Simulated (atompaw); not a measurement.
**Tl: PAW (atompaw) pseudisation with PBEsol, scalar-relativistic reference atom.**

atompaw 4.2.0.5 input, output lines left out:

```
Tl 81
GGA-PBESOL scalarrelativistic loggrid 2001 logderivrange -12 5 426
6 6 5 4 0 0
6 1 1
0 0 0
c
c
c
c
v
v
c
c
c
v
v
c
c
v
c
2
1.90 1.80 1.30 1.84
n
n
y
-0.15
n
custom polynom gramschmidtortho sinc
bessel
1.35
1.30
1.35
1.90
1.90
1.90
```

All-electron outer shells of the reference configuration (PBEsol, scalar-relativistic, ld1.x):

```
shell  level (eV)  outermost node (bohr)  outermost maximum (bohr)
   4d     -374.85                   0.19                      0.39
   5s     -131.04                   0.46                      0.80
   4f     -114.08                      –                      0.36
   5p      -76.09                   0.50                      0.90
   5d      -15.48                   0.53                      1.11
   6s       -9.60                   1.04                      2.08
   6p       -2.36                   1.23                      2.91
```

Results:

```
Cutoffs needed                                           : 55 Ry and 80 Ry (the cutoffs (Ry, on a coarse ladder) from which the occupation-weighted sum of valence levels, in a spherical-Bessel basis at the reference potential, stays within 10 and 1 mRy of its value at 400 Ry)
Ghost test                                               : no extra level below or beside the all-electron valence levels (s, p, d, f tested) (spherical-Bessel basis up to 400 Ry, 20 bohr box)
Lowest eigenvalue of the overlap operator                : 0.18 (s channel)
Overlap eigenvalues printed by atompaw (projector basis) : 0.0265, 0.19, 0.574, 5.15, 13.4, 668
Share of each valence orbital outside the PAW sphere     : 5s 0 %, 6s 73 %, 5p 2 %, 6p 93 %, 5d 16 %
```

Generation and tests took about 16 s on one core of a shared server CPU.
